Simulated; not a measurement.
The program was given this input:
Input:
```yaml
crystal:
  periodic: [false, false, false]
  atoms:
    - {symbol: O, position_ang: [-0.26239492, 1.20792016, -0.01400583]}
    - {symbol: C, position_ang: [-0.41467571, 0.01679901, 0.00061495]}
    - {symbol: N, position_ang: [0.43485650, -0.99377497, 0.01109142]}
    - {symbol: H, position_ang: [0.09501155, -1.93993374, 0.02313653]}
    - {symbol: H, position_ang: [1.44820656, -0.86779678, 0.00758046]}
basis:
  gaussian:
    orbitals: def2-SVP
hamiltonian:
  xc: blyp
magnetization: {spin_polarized: true, initial_magnetization: 1}
```

Task: Give the number of basis functions at the level BLYP/def2-SVP.

Result: 52

Task: What is the computed <S^2> (BLYP/def2-SVP)?

Result: 0.752

Task: What total energy does BLYP/def2-SVP give?

Result: -169.0759 Eh
